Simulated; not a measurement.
Reaction (formal exchange of groups at the Si–Sb bond): `CC[SiH2][SbH2]` + `CCCF` → `CC[SiH2]F` + `CC[CH2][SbH2]`

Computed with an electronic-structure code on PBE0-D4/def2-TZVP structures; ΔE is electronic, products minus reactants. CBS: MP2 limit from def2 TZ/QZ plus the TZ coupled-cluster correction, frozen cores. This one scheme is used for every species. Functionals use def2-TZVPP. B3LYP here is the variant with VWN-RPA as its local correlation; programs differ in this. def2 core potentials past Kr. For Sb outer-core shells are correlated without core-valence functions, which leaves a few kJ/mol of doubt a bond. One conformer a species, not always the lowest.

`CC[SiH2][SbH2]`:

Cartesian coordinates in Å:
```
C 1.577 0.300 0.668
C 1.052 -0.098 -0.707
Si -0.806 0.123 -0.904
Sb -2.062 -1.337 0.811
H 2.662 0.186 0.731
H 1.341 1.342 0.899
H 1.138 -0.314 1.459
H 1.296 -1.144 -0.924
H 1.539 0.495 -1.489
H -1.239 -0.318 -2.259
H -1.169 1.559 -0.746
H -3.544 -0.593 0.402
H -1.787 -0.202 2.059
```

`CCCF`:

Z-matrix (Å, degrees):
```
C
C 1 1.519
H 1 1.091 2 110.8
H 1 1.092 2 111.2 3 -120.1
H 1 1.094 2 111.1 3 119.8
C 2 1.507 1 113.2 3 -59.2
H 2 1.095 1 110.4 3 62.7
H 2 1.096 1 110.4 3 -179.7
F 6 1.387 2 110.4 1 62.4
H 6 1.096 2 111.3 1 -56.6
H 6 1.094 2 111.5 1 -178.4
```

`CC[SiH2]F`:

```xyz
11

C     0.866   -0.531   -0.993
C     0.534    0.453    0.126
Si   -1.143    0.196    0.886
F    -2.270    0.358   -0.246
H     0.149   -0.453   -1.814
H     1.861   -0.347   -1.406
H     0.843   -1.564   -0.636
H     1.271    0.380    0.937
H     0.591    1.485   -0.237
H    -1.278   -1.177    1.440
H    -1.426    1.200    1.943
```

`CC[CH2][SbH2]`:

```xyz
13

C     0.456    0.277    1.751
C     0.260    0.417    0.249
C    -0.465   -0.772   -0.356
Sb   -0.797   -0.678   -2.496
H     1.043   -0.614    1.990
H     0.978    1.142    2.168
H    -0.505    0.187    2.266
H    -0.300    1.333    0.034
H     1.232    0.539   -0.240
H    -1.452   -0.903    0.097
H     0.087   -1.701   -0.178
H     0.803   -0.172   -2.833
H    -1.338    0.945   -2.451
```

```json
{"level": "PBE-D4", "ΔE (kJ/mol)": "-128.8", "difference from CCSD(T)/CBS": "26.3"}
{"level": "r2SCAN-D4", "ΔE (kJ/mol)": "-142.8", "difference from CCSD(T)/CBS": "12.3"}
{"level": "PBE0-D4", "ΔE (kJ/mol)": "-132.7", "difference from CCSD(T)/CBS": "22.4"}
{"level": "B3LYP-D4", "ΔE (kJ/mol)": "-143.4", "difference from CCSD(T)/CBS": "11.7"}
{"level": "ωB97X-V", "ΔE (kJ/mol)": "-142.8", "difference from CCSD(T)/CBS": "12.3"}
{"level": "ωB97M-V", "ΔE (kJ/mol)": "-147.3", "difference from CCSD(T)/CBS": "7.8"}
{"level": "B2PLYP", "ΔE (kJ/mol)": "-152.6", "difference from CCSD(T)/CBS": "2.5"}
{"level": "r2SCAN", "ΔE (kJ/mol)": "-143.0", "difference from CCSD(T)/CBS": "12.1"}
{"level": "B3LYP", "ΔE (kJ/mol)": "-144.8", "difference from CCSD(T)/CBS": "10.3"}
{"level": "SCS-MP2/def2-TZVPP", "ΔE (kJ/mol)": "-163.0", "difference from CCSD(T)/CBS": "-7.9"}
{"level": "CCSD/def2-TZVPP", "ΔE (kJ/mol)": "-154.5", "difference from CCSD(T)/CBS": "0.6"}
{"level": "CCSD(T)/def2-TZVPP", "ΔE (kJ/mol)": "-153.8", "difference from CCSD(T)/CBS": "1.3"}
{"level": "HF/def2-QZVPP", "ΔE (kJ/mol)": "-154.6", "difference from CCSD(T)/CBS": "0.5"}
{"level": "MP2/def2-QZVPP", "ΔE (kJ/mol)": "-166.3", "difference from CCSD(T)/CBS": "-11.2"}
{"level": "SCS-MP2/def2-QZVPP", "ΔE (kJ/mol)": "-164.8", "difference from CCSD(T)/CBS": "-9.7"}
{"level": "MP2/CBS(def2)", "ΔE (kJ/mol)": "-165.8", "difference from CCSD(T)/CBS": "-10.7"}
{"level": "CCSD(T)/CBS", "ΔE (kJ/mol)": "-155.1", "difference from CCSD(T)/CBS": "0"}
```

Largest T1 diagnostic among the species: 0.012.

From PBE to PBE0 (25 % exact exchange), in def2-TZVPP and without D4, ΔE moves by −4.0 kJ/mol.

CCSD(T)/CBS has its own doubt, a few kJ/mol and more with outer-core shells, so smaller differences from it don't rank the levels.

Wall times of runs on species here (11 to 13 atoms): PBE-D4/def2-TZVPP single point (4 runs), 1.7 to 3.3 s each on 2 to 4 threads; r2SCAN-D4/def2-TZVPP single point (4 runs), 2.6 to 5.5 s each on 2 to 4 threads; B97M-V/def2-TZVPP single point (2 runs), 4 to 8.5 s each on 2 to 4 threads; MP2/def2-QZVPP single point (3 runs), 13 to 29 s each on 4 threads; CCSD(T)/def2-QZVPP single point, 43 s on one NVIDIA H100 GPU, with 2 threads; CCSD(T)/def2-TZVPP single point (4 runs), 7.5 s to 3.1 min each on 2 to 4 threads, plus one NVIDIA H100 GPU for one of the runs. They ran on various AMD EPYC and Intel Xeon processors. The hosts and some GPUs were shared, so the times are rough. The program was a development build.
